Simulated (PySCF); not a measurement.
A side-by-side comparison of computed properties.

First species: C₈H₈FP.
InChI=1S/C8H8FP/c1-2-10-8-5-3-4-7(9)6-8/h2-6H,1H3

Second species: C₈H₁₅P.
InChI=1S/C8H15P/c1-7(2)6-9-8-4-3-5-8/h6-8H,3-5H2,1-2H3

Levels: PBE0/pcSseg-1 for dipole moment, HOMO energy, LUMO energy and HOMO–LUMO gap; GFN2-xTB for rotational constant A and rotational constant C. Geometries: GFN2-xTB. All species are isolated and taken at one optimised geometry, non-relativistic unless stated; the electronic structure was computed with PySCF and density fitting.

Dipoles, sizes and rotational constants follow the conformer. The torsions of the flexible species, by atom-mapped SMILES:
- `[CH3:1]/[CH:2]=[P:3]\[c:4]1[cH:5][cH:6][cH:7][c:8]([F:9])[cH:10]1`: C2–P3–C4–C5 -116°
- `[CH3:1][CH:2]([CH3:3])/[CH:4]=[P:5]\[CH:6]1[CH2:7][CH2:8][CH2:9]1`: C1–C2–C4–P5 119°, C4–P5–C6–C7 -177°

Task: Which has the higher HOMO–LUMO gap?

Result: The second: 5.61 eV against 5.47 eV, a difference of 0.14 eV.

Task: Which of the two has the higher rotational constant C, and by how much?

Result: The second: 0.677 GHz against 0.640 GHz, a difference of 0.037 GHz.

Task: Which has the higher HOMO energy?

Result: The second: -6.82 eV against -7.04 eV, a difference of 0.22 eV.

Task: Which of the two has the higher dipole moment, and by how much?

Result: The second: 1.83 D against 1.70 D, a difference of 0.13 D.

Task: Which of the two has the higher rotational constant A, and by how much?

Result: The second: 2.364 GHz against 1.923 GHz, a difference of 0.441 GHz.

Task: Which of the two has the higher LUMO energy, and by how much?

Result: The second: -1.21 eV against -1.57 eV, a difference of 0.36 eV.

On the first: The dipole matches unit charges of opposite sign 0.35 Å apart (1 e·Å = 4.8032 D).

On the second: The dipole equals about 6.1 × 10⁻³⁰ C·m (1 D = 3.33564 × 10⁻³⁰ C·m). A dipole of 1.83 D is allowed in C1, and pure rotational transitions are dipole-allowed.

Cost: of two timed runs behind this (PBE0/pcSseg-1 NMR shielding; inputs of 18 to 24 atoms), the shorter took 2.5 min of wall time and the longer 2.9 min, on one thread (processor not recorded).
